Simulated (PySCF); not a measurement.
**Telling isomers of C4H3F3O2 apart by NMR**

[PySCF 2.14.0 with density-fitted response routines: NMR shieldings at PBE0/pcSseg-1/GIAO; GFN2-xTB geometry; isolated molecule; fast rotation and ring inversion assumed for equivalent nuclei; relativity neglected; one conformer]

δ = σ(ref) − σ, references computed at the same level: 1H (31.72 ppm) and 13C (186.93 ppm) vs TMS. Splittings of carbon signals by F and P are missing where no couplings were computed. Where no couplings were computed, multiplicities follow the n + 1 count of equivalent neighbours, and m marks all less simple cases (inequivalent or close neighbours, rings, F or P nearby). Shifts are as computed. Against solution values, carbons near 30 ppm lie about +3 ppm off and those near 130 ppm about +5 ppm. Of 1211 compounds with measured shifts, 218 miss one by over three times the rms of a fit or turn the order of signals round; such compounds aren't used in these exercises.

(1) Tabulate the signals of `O=C1OC[C@H]1C(F)(F)F`, `COC(=O)C(F)=C(F)F` and their relative energies.

(2) What is the quickest way to tell O=C1OC[C@H]1C(F)(F)F from COC(=O)C(F)=C(F)F?

Results:

(1) 
```json
{"SMILES": "O=C1OC[C@H]1C(F)(F)F", "carbon types": "2×C 1×CH 1×CH2", "δC": "164.3, 132.4, 61.6, 60.6", "δH": "4.45 (m, 1H), 4.41 (m, 1H), 4.16 (m, 1H)", "E rel. (kcal/mol)": "0.0"}
{"SMILES": "COC(=O)C(F)=C(F)F", "carbon types": "3×C 1×CH3", "δC": "172.0, 166.3, 131.7, 54.5", "δH": "4.10 (s, 3H)", "E rel. (kcal/mol)": "27.7"}
```

Energies are electronic energies at PBE0/pcSseg-1 on these geometries, without zero-point or thermal terms, each for the one conformer computed, which needn't be the lowest.

(2) Both give the same number of carbon signals, but DEPT or the intensities differ. The first has an sp3 CH α to a carbonyl at 61.6 ppm, the second a methyl carbon bonded to O (CH3) at 54.5 ppm. Their most deshielded carbons lie at 164.3 and 172.0 ppm.

Cost: of two timed runs behind this (PBE0/pcSseg-1 NMR shielding; inputs of 12 atoms), the shorter needed 16 s of wall time and the longer 61 s, on one thread of Intel Xeon at 2.5 GHz (where recorded). Some hosts were shared with other jobs, which can slow a run.
